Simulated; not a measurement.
Problem. Charge is removed step by step from the 2s1/2 level of neutral neodymium, starting from [Xe] 4f4 6s2. Level of theory: Dirac Kohn-Sham, PBE, spin-unpolarised, spherical densities, point nucleus; open shells are shared between the two j in proportion to 2j + 1 (a radial shooting solver on a logarithmic mesh with Libxc functionals). At the starting occupation the eigenvalue is -7010.5 eV. Estimate the energy to remove one whole electron from this level, the eigenvalue at the end, and how far E(n) bends from a straight line.

Solution. Delta-SCF 7084.7 eV; final eigenvalue -7159.7 eV; the deviation from the straight line is -18.661 eV at 0.5 electron removed, the largest on the grid computed. Slater's transition state (half an electron removed) gives 7084.5 eV. Integrating minus the eigenvalue over the occupation (Janak's theorem) gives 7084.7 eV. The mean slope of the eigenvalue, de/dn, is 149 eV per electron.

Cost: 11 timed runs behind this took 0.16 to 0.18 s of wall time each (median 0.17 s), on one thread (processor not recorded).
